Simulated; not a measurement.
Reactions of `COB(C)S`.

Calculated with an electronic-structure code (gas phase, PBE0-D4/def2-TZVP geometries, no zero-point term in ΔE). CCSD(T)/CBS is the MP2 limit (def2-TZVPP, def2-QZVPP) plus CCSD(T) − MP2 in def2-TZVPP, frozen cores. This one scheme is used for every species. DFT in def2-TZVPP. def2 core potentials past Kr. For In, Se, W outer-core shells are correlated without core-valence functions, which leaves a few kJ/mol of doubt a bond. Scalar relativity is left out up to krypton. One conformer a species, not always the lowest.

| reaction | ωB97X-V (kJ/mol) | CCSD(T)/CBS(def2) (kJ/mol) |
| --- | --- | --- |
| `COB(C)S` + NH₃ → `COB(C)N` + H₂S | -32 | -28 |
| `COB(C)S` + `C=NCO` → `C=NC(C)O` + `COBS` | 28 | 29 |
| `COB(C)S` + `[NH2][W](=[O])([OH])=[S]` → `C[O][W]([NH2])(=[O])=[S]` + `CB(O)S` | -6 | -6 |
| `COB(C)S` + `NCF` → `CB(S)C(N)F` + CH₃OH | 132 | 133 |
| `COB(C)S` + `C[SiH](S)S` → `CS[SiH](C)S` + `COBS` | 59 | 61 |
| `COB(C)S` + HCl → `COB(S)Cl` + CH₄ | -82 | -80 |
| `COB(C)S` + `[F][In]([F])[SeH]` → `C[Se][In]([F])[F]` + `CB(O)S` | -36 | -42 |

Largest T1 diagnostic: 0.022, for `[NH2][W](=[O])([OH])=[S]`.

Wall times of runs on species here: PBE0-D4/def2-TZVP vibrational analysis (16 runs), 1.5 s to 4 min each. They ran on 2 to 4 threads of various AMD EPYC and Arm Neoverse processors (where recorded), plus one NVIDIA H100 GPU for one of the runs. Some shared hosts and GPUs; development build.
